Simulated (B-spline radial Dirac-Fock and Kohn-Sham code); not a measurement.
# Ionisation of each subshell: At¹¹⁺

System: At¹¹⁺, configuration [Xe] 4f14 5d6; nuclear rms radius 5.5391 fm (A = 210).

Input of the calculation (task.json; shells as n, l, electrons):

```json
{"items": [{
  "Z": 85,
  "q": 11,
  "cfg": [[1, 0, 2], [2, 0, 2], [2, 1, 6], [3, 0, 2], [3, 1, 6], [3, 2, 10], [4, 0, 2], [4, 1, 6], [4, 2, 10], [4, 3, 14], [5, 0, 2], [5, 1, 6], [5, 2, 6]],
  "A": 210,
  "rrms": 5.5391,
  "do": ["binding"]
}]}
```

Command: `python xray_run.py task.json out`

The computed values come from an atomic code on a B-spline grid: Dirac-Fock ΔSCF + Breit + QED. Correlation and solid-state effects are left out. Energies are counted from the vacuum level.

All terms are in eV, carry their sign (relaxation lowers the binding energy) and add up to the binding energy; ⟨r⟩ is the mean radius of the orbital in the initial state.

| subshell | −ε (Koopmans) | relaxation | Breit | QED | binding energy | ⟨r⟩ (bohr) |
| --- | --- | --- | --- | --- | --- | --- |
| 1s | 96571.4 | -92.08 | -365.16 | -193.66 | 95920.6 | 0.015 |
| 2s | 17815.2 | -53.06 | -43.48 | -30.49 | 17688.2 | 0.064 |
| 2p1/2 | 17109.2 | -58.29 | -71.89 | -1.33 | 16977.6 | 0.052 |
| 2p3/2 | 14505.4 | -53.61 | -40.63 | -3.62 | 14407.5 | 0.061 |
| 3s | 4560.8 | -27.65 | -8.30 | -7.16 | 4517.7 | 0.165 |
| 3p1/2 | 4243.0 | -29.01 | -14.12 | -0.51 | 4199.4 | 0.156 |
| 3p3/2 | 3648.8 | -26.45 | -7.40 | -0.95 | 3614.0 | 0.173 |
| 3d3/2 | 3137.1 | -29.79 | -6.21 | 0.52 | 3101.6 | 0.150 |
| 3d5/2 | 3013.3 | -28.91 | -4.04 | 0.20 | 2980.5 | 0.155 |
| 4s | 1254.2 | -9.68 | -1.82 | -1.84 | 1240.9 | 0.363 |
| 4p1/2 | 1113.8 | -9.72 | -3.16 | -0.10 | 1100.8 | 0.363 |
| 4p3/2 | 963.3 | -8.38 | -1.43 | -0.21 | 953.3 | 0.396 |
| 4d3/2 | 735.2 | -8.54 | -0.96 | 0.14 | 725.9 | 0.399 |
| 4d5/2 | 706.9 | -8.11 | -0.47 | 0.07 | 698.4 | 0.409 |
| 4f5/2 | 408.6 | -8.38 | 0.06 | 0.12 | 400.4 | 0.411 |
| 4f7/2 | 401.9 | -8.16 | 0.27 | 0.09 | 394.1 | 0.416 |
| 5s | 385.9 | -1.61 | -0.39 | -0.42 | 383.4 | 0.781 |
| 5p1/2 | 331.3 | -1.49 | -0.64 | -0.01 | 329.1 | 0.817 |
| 5p3/2 | 298.3 | -1.18 | -0.26 | -0.04 | 296.8 | 0.885 |
| 5d | 216.1 | -0.84 | -0.07 | 0.02 | 215.2 | 1.018 |

For the deepest level, K (1s), the Breit terms make up -0.381 % of the binding energy, QED -0.202 % and orbital relaxation -0.096 %.

Going to the tabulated ground configuration of the next ion removes an electron from O4,5 (5d), computed at 215.2 eV. NIST lists 212 ± 2.5 eV as the ionisation energy of this species (theoretical), -3.23 eV from the computed value. Where a p, d or f shell is open in either ion the computed value averages over both j values and all terms, while the table refers to the lowest levels; that difference holds spin-orbit splitting (largest in heavy or highly charged ions), term energies where several electrons share open shells, and correlation, and it can reach 10 % or more.
